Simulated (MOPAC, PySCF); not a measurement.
C2H10Si2, SMILES `[SiH3]CC[SiH3]` (Si–C–C–Si torsion 180°), neutral singlet in the gas phase. 

Cartesian coordinates (Å):
```xyz
14

Si    -2.2178    -0.5409     0.0417
C     -0.4334    -0.1839     0.5065
C      0.4334     0.1839    -0.7043
Si     2.2178     0.5409    -0.2395
H     -3.0322    -0.8943     1.2369
H     -2.8194     0.6553    -0.6095
H     -2.2717    -1.6724    -0.9246
H     -0.4235     0.6244     1.2461
H     -0.0264    -1.0634     1.0176
H      0.4235    -0.6244    -1.4438
H      0.0264     1.0634    -1.2154
H      3.0322     0.8943    -1.4346
H      2.2717     1.6724     0.7268
H      2.8194    -0.6553     0.4118
```
Charge 0, multiplicity 1.

All levels are single points at this geometry (PBE0-D3(BJ)/def2-TZVP); Pople sets use spherical d functions. Orbital energies aren't observables, and empty levels follow the basis.

SVWN5/6-31G* in PySCF gives gap (eV) = 6.63.

Problem. Estimate the gap (eV) from each of these levels: PBE-D3(BJ)/def2-TZVP in PySCF; PBE0-D3(BJ)/def2-TZVP in PySCF; B3LYP/3-21G in PySCF; B3LYP/6-311+G** in PySCF; B3LYP/6-31G* in PySCF; B3LYP/LANL2DZ in PySCF; M06-2X/6-31G* in PySCF; PBE/6-31G* in PySCF; HF/3-21G in PySCF; HF/6-31G* in PySCF; AM1 in MOPAC; PM6 in MOPAC.

Solution. 
```csv
level,gap (eV)
PBE-D3(BJ)/def2-TZVP in PySCF,6.40
PBE0-D3(BJ)/def2-TZVP in PySCF,8.39
B3LYP/3-21G in PySCF,8.89
B3LYP/6-311+G** in PySCF,7.52
B3LYP/6-31G* in PySCF,8.44
B3LYP/LANL2DZ in PySCF,8.79
M06-2X/6-31G* in PySCF,10.64
PBE/6-31G* in PySCF,6.79
HF/3-21G in PySCF,15.35
HF/6-31G* in PySCF,14.94
AM1 in MOPAC,11.69
PM6 in MOPAC,10.04
```
